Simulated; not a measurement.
Program: an electronic-structure code.

The input (input.yaml):

```yaml
crystal:
  periodic: [false, false, false]
  atoms:
    - { symbol: B, position_ang: [-0.003624, 0.515505, -0.087328] }
    - { symbol: F, position_ang: [-0.003623, 0.780481, 1.21058] }
    - { symbol: Cl, position_ang: [1.528954, 0.386081, -0.933975] }
    - { symbol: Cl, position_ang: [-1.536428, 0.314748, -0.919548] }
    - { symbol: H, position_ang: [0.062536, -2.464576, 0.840111] }
    - { symbol: H, position_ang: [0.063583, -2.05814, 1.484361] }
basis:
  gaussian: { orbitals: cc-pVDZ }
hamiltonian:
  xc: b3lyp
  dispersion: d4
neb:
  order_check: false
  images: 8
  f_tol: 0.05
  max_iterations: 8
  climbing: false
  final_atoms:
    - { symbol: H, position_ang: [0.04636392, -0.95555571, 2.23894473] }
    - { symbol: H, position_ang: [0.04003586, -1.63850581, -0.23196552] }
    - { symbol: Cl, position_ang: [-1.53041612, 0.28784385, -0.88114295] }
    - { symbol: Cl, position_ang: [1.52303667, 0.35124703, -0.89549289] }
    - { symbol: F, position_ang: [0.0178105, -0.08724035, 1.90707875] }
    - { symbol: B, position_ang: [0.01456717, -0.48369, -0.54322113] }
  initial_path: idpp
```

Run as:

```bash
$ dft run input.yaml --threads 1 --pin off --max-ram 2048MiB --backend cpu --events-out ev --progress --plain --runs-dir out
```

Task: Does this input run?

Result: The program refused the input.

```
Error: 4 input errors — fix all and re-run
  1. invalid value for `neb.final_atoms`: atom 0 is H but atom 0 of crystal.atoms is B — the final endpoint must list the same atoms in the same order
  2. invalid value for `neb.final_atoms`: atom 1 is H but atom 1 of crystal.atoms is F — the final endpoint must list the same atoms in the same order
  3. invalid value for `neb.final_atoms`: atom 4 is F but atom 4 of crystal.atoms is H — the final endpoint must list the same atoms in the same order
  4. invalid value for `neb.final_atoms`: atom 5 is B but atom 5 of crystal.atoms is H — the final endpoint must list the same atoms in the same order
```

Timing: the B3LYP-D4/cc-pVDZ path search behind this (6 atoms in its input) lasted 0.02 s of wall time on one thread of Intel Xeon 6975P-C (Granite Rapids). The host was shared with other jobs. The program was a development build.
